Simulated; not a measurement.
Nb4+, configuration [Kr] 4d0.75 5d0.25 (fractional occupations, a model configuration). Calculated with a radial shooting solver on a logarithmic mesh with Libxc functionals: Dirac Kohn-Sham, LDA (Slater exchange, Perdew-Wang correlation), spin-unpolarised, spherical densities, finite nucleus; open shells are shared between the two j in proportion to 2j + 1; Fermi nuclear charge, rms radius 4.324 fm.

Unscreened Slater integrals over Kohn-Sham orbitals (hartree). Large and small components are both included.

| integral | value |
|---|---|
| F0(5d5/2,5d5/2) | 0.23382 |
| F2(5d5/2,5d5/2) | 0.12432 |
| F4(5d5/2,5d5/2) | 0.085531 |
| F0(5d5/2,5d3/2) | 0.23422 |
| F2(5d5/2,5d3/2) | 0.12454 |
| G2(5d5/2,5d3/2) | 0.12452 |
| G4(5d5/2,5d3/2) | 0.085662 |
| F0(5d5/2,4d5/2) | 0.29596 |
| F2(5d5/2,4d5/2) | 0.082527 |
| F4(5d5/2,4d5/2) | 0.040342 |
| G0(5d5/2,4d5/2) | 0.022866 |
| G2(5d5/2,4d5/2) | 0.028676 |
| G4(5d5/2,4d5/2) | 0.023614 |
| F0(5d5/2,4d3/2) | 0.29625 |
| F2(5d5/2,4d3/2) | 0.082214 |
| G2(5d5/2,4d3/2) | 0.028716 |
| G4(5d5/2,4d3/2) | 0.023600 |
| F0(5d3/2,5d3/2) | 0.23463 |
| F2(5d3/2,5d3/2) | 0.12476 |
| F0(5d3/2,4d5/2) | 0.29679 |
| F2(5d3/2,4d5/2) | 0.082948 |
| G2(5d3/2,4d5/2) | 0.028657 |
| G4(5d3/2,4d5/2) | 0.023636 |
| F0(5d3/2,4d3/2) | 0.29708 |
| F2(5d3/2,4d3/2) | 0.082632 |
| G0(5d3/2,4d3/2) | 0.022919 |
| G2(5d3/2,4d3/2) | 0.028712 |
| F0(4d5/2,4d5/2) | 0.56522 |
| F2(4d5/2,4d5/2) | 0.28989 |
| F4(4d5/2,4d5/2) | 0.19172 |
| F0(4d5/2,4d3/2) | 0.56692 |
| F2(4d5/2,4d3/2) | 0.29070 |
| G2(4d5/2,4d3/2) | 0.29061 |
| G4(4d5/2,4d3/2) | 0.19218 |
| F0(4d3/2,4d3/2) | 0.56864 |
| F2(4d3/2,4d3/2) | 0.29153 |

Run time: the run behind this took 0.1 s of wall time on one thread (processor not recorded).
